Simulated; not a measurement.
Charge is removed step by step from the 7p level of Mc, starting from [Rn] 5f14 6d10 7s2 7p3. Method: scalar-relativistic Kohn-Sham, PBE, spin-unpolarised, spherical densities, finite nucleus; Fermi nuclear charge, rms radius 6.1 fm (estimated from 0.836 A^(1/3) + 0.57 fm); computed with a radial shooting solver on a logarithmic mesh with Libxc functionals.

removed (e)  E - E(0) (eV)  eigenvalue (eV)  E minus straight line (eV)
0                    0.000           -4.227                       0.000
0.25                 1.243           -5.735                      -0.594
0.5                  2.871           -7.312                      -0.803
0.75                 4.902           -8.953                      -0.610
1                    7.349          -10.650                       0.000

Removing the whole electron costs 7.349 eV by Delta-SCF, against 4.227 eV from minus the eigenvalue at the starting occupation. Slater's transition state (half an electron removed) gives 7.312 eV. Integrating minus the eigenvalue over the occupation (Janak's theorem) gives 7.354 eV. In this scalar-relativistic scheme the density is built from large components alone, so the theorem holds only approximately. The mean slope of the eigenvalue, de/dn, is 6.42 eV per electron.

Timing: 5 timed runs behind this took 0.26 s of wall time each, on one thread (processor not recorded).
